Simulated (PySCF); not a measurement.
The 8-electron isoelectronic series, spin-free X2C

Calculated with PySCF 2.14 from differences of total energies of unrestricted determinants, without spin-orbit coupling. Each ion has its own even-tempered basis scaled to its charge (18s13p5d5f4g for the first); frozen: nothing. Ionisation energies in eV, correlation energies of the ion in mhartree.

```json
{"ion": "Bi⁷⁵⁺", "configuration": "[He] 2s2 2p4 (3P)", "UHF": "21619.3", "LDA": "21608.8", "PBE": "21622.9", "PBE0": "21622.4", "r2SCAN": "21626.5", "MP2 (all electrons)": "21621.2", "E_corr MP2": "-348.0", "NIST (with spin-orbit, Breit and QED)": "20920 ± 100 (t)"}
{"ion": "Po⁷⁶⁺", "configuration": "[He] 2s2 2p4 (3P)", "UHF": "22210.3", "LDA": "22199.6", "PBE": "22213.9", "PBE0": "22213.5", "r2SCAN": "22217.6", "MP2 (all electrons)": "22212.2", "E_corr MP2": "-350.5", "NIST (with spin-orbit, Breit and QED)": "21470 ± 110 (t)"}
{"ion": "At⁷⁷⁺", "configuration": "[He] 2s2 2p4 (3P)", "UHF": "22810.6", "LDA": "22799.7", "PBE": "22814.3", "PBE0": "22813.8", "r2SCAN": "22818.1", "MP2 (all electrons)": "22812.5", "E_corr MP2": "-353.2", "NIST (with spin-orbit, Breit and QED)": "22030 ± 120 (t)"}
{"ion": "Rn⁷⁸⁺", "configuration": "[He] 2s2 2p4 (3P)", "UHF": "23420.3", "LDA": "23409.2", "PBE": "23424.0", "PBE0": "23423.6", "r2SCAN": "23427.9", "MP2 (all electrons)": "23422.2", "E_corr MP2": "-355.9", "NIST (with spin-orbit, Breit and QED)": "22600 ± 120 (t)"}
{"ion": "Fr⁷⁹⁺", "configuration": "[He] 2s2 2p4 (3P)", "UHF": "24039.5", "LDA": "24028.1", "PBE": "24043.2", "PBE0": "24042.7", "r2SCAN": "24047.2", "MP2 (all electrons)": "24041.4", "E_corr MP2": "-358.6", "NIST (with spin-orbit, Breit and QED)": "23170 ± 140 (t)"}
{"ion": "Ra⁸⁰⁺", "configuration": "[He] 2s2 2p4 (3P)", "UHF": "24668.1", "LDA": "24656.6", "PBE": "24672.0", "PBE0": "24671.5", "r2SCAN": "24676.0", "MP2 (all electrons)": "24670.1", "E_corr MP2": "-361.4", "NIST (with spin-orbit, Breit and QED)": "23750 ± 150 (t)"}
{"ion": "Ac⁸¹⁺", "configuration": "[He] 2s2 2p4 (3P)", "UHF": "25306.5", "LDA": "25294.7", "PBE": "25310.3", "PBE0": "25309.8", "r2SCAN": "25314.4", "MP2 (all electrons)": "25308.4", "E_corr MP2": "-364.5", "NIST (with spin-orbit, Breit and QED)": "24340 ± 160 (t)"}
{"ion": "Th⁸²⁺", "configuration": "[He] 2s2 2p4 (3P)", "UHF": "25954.5", "LDA": "25942.5", "PBE": "25958.5", "PBE0": "25957.9", "r2SCAN": "25962.6", "MP2 (all electrons)": "25956.5", "E_corr MP2": "-367.5", "NIST (with spin-orbit, Breit and QED)": "24940 ± 170 (t)"}
{"ion": "Pa⁸³⁺", "configuration": "[He] 2s2 2p4 (3P)", "UHF": "26612.4", "LDA": "26600.2", "PBE": "26616.4", "PBE0": "26615.8", "r2SCAN": "26620.6", "MP2 (all electrons)": "26614.3", "E_corr MP2": "-370.7", "NIST (with spin-orbit, Breit and QED)": "25540 ± 190 (t)"}
{"ion": "U⁸⁴⁺", "configuration": "[He] 2s2 2p4 (3P)", "UHF": "27280.1", "LDA": "27267.7", "PBE": "27284.2", "PBE0": "27283.6", "r2SCAN": "27288.5", "MP2 (all electrons)": "27282.1", "E_corr MP2": "-373.9", "NIST (with spin-orbit, Breit and QED)": "26150 ± 200 (t)"}
```

Each ion has its own basis, so a series isn't perfectly smooth.

NIST values marked (s) are semi-empirical, (t) theoretical. Open shells are high-spin determinants of the terms that Hund's rules give; for the heavier ions, far from LS coupling, these are not the ground levels.

Spin-orbit coupling of the open shells is absent from the calculated values and included in NIST's; it grows fast with Z.

At high Z the X2C-1e correlation energies are inflated by the missing two-electron picture change in the 1s pairs.
